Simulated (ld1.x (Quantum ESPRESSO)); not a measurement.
**Debugging a pseudopotential input (V, ld1.x (Quantum ESPRESSO) 7.5)**

Command:

```bash
ld1.x < V.in > V.out
```

Input:

```
&input
   title='V', zed=23., rel=2, dft='PBESOL', iswitch=3,
   config='[Ar] 3d3 4s1.5 4p0', rel_dist='average',
   nld=5, rlderiv=2.50, eminld=-7.0, emaxld=5.0, deld=0.02
 /
 &inputp
   pseudotype=3, lpaw=.true., tm=.true., lloc=-1, rcloc=1.80,
   nlcc=.true., new_core_ps=.true., rcore=0.85,
   which_augfun='PSQ', rmatch_augfun_nc=.true.,
   file_pseudopw='V.UPF', file_wfcaegen='ae.wfc', file_wfcncgen='nc.wfc', file_beta='beta', file_chi='chi', file_wfcusgen='us.wfc'
 /
6
3S  1  0   2.00   0.00  1.25  1.35  0.0
4S  2  0   1.50   0.00  1.25  1.35  0.0
3P  2  2   6.00   0.00  1.40  1.80  0.0
4P  3  1   0.00   0.00  1.40  1.80  0.0
3D  3  2   3.00   0.00  1.65  2.30  0.0
3D  3  2   0.00   0.25  1.65  2.30  0.0
 &test
   configts(1)='3s2 3p6 3d3 4s1.5 4p0'
 /
```

Output:

```
Program LD1 v.7.5

 %%%%%%%%%%%%%%%%%%%%%%%%%%%%%%%%%%%%%%%%%%%%%%%%%%%%%%%%%%%%%%%%%%%%%%%%%%%%%%
     Error in routine read_psconfig (3):
     ps-label wrong?
 %%%%%%%%%%%%%%%%%%%%%%%%%%%%%%%%%%%%%%%%%%%%%%%%%%%%%%%%%%%%%%%%%%%%%%%%%%%%%%

     stopping ...
```

Question: This input was made by a single change from one that runs to its end. What was changed?

Answer: The change: angular momentum of 3P typed wrongly. The program refuses the input: "read_psconfig: ps-label wrong?".
